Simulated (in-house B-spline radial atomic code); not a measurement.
Whole-atom quantities along the 115-electron series, configuration [Rn] 5f14 6d10 7s2 7p3. Breit and QED terms are first order and not part of the total energy; the density at the nucleus is averaged over the nuclear charge. Computed with an all-electron radial atomic-structure program (B-spline basis): Dirac-Hartree-Fock, average of the configuration, finite nuclei.

For ions that NIST doesn't list, the configuration is carried over from the isoelectronic series.

```
 ion    Z  E/Z² (Eh)  Σ<r²> (bohr²)  n(0)/Z³ (bohr⁻³)  Lamb diamagnetic shielding (ppm)  repulsion over attraction  Breit energy (eV)  vacuum polarisation (eV)  Dirac less non-relativistic energy (Eh)
  Mc  115    -3.8524         96.618            24.844                           22127.2                    0.12051             2339.8                   -968.31                                 -7364.16
 Lv+  116    -3.8798         81.476             26.44                           22599.6                    0.11915            2425.58                  -1037.09                                 -7719.26
Ts2+  117    -3.9076         72.304            28.218                             23088                    0.11773            2514.65                  -1111.73                                 -8091.71
Og3+  118     -3.936         65.595            30.138                           23592.7                    0.11627            2607.12                  -1192.36                                 -8481.87
```

Time and hardware: 8 timed runs behind this took 0.12 to 3.5 s of wall time each (median 1 s), on one thread (processor not recorded).
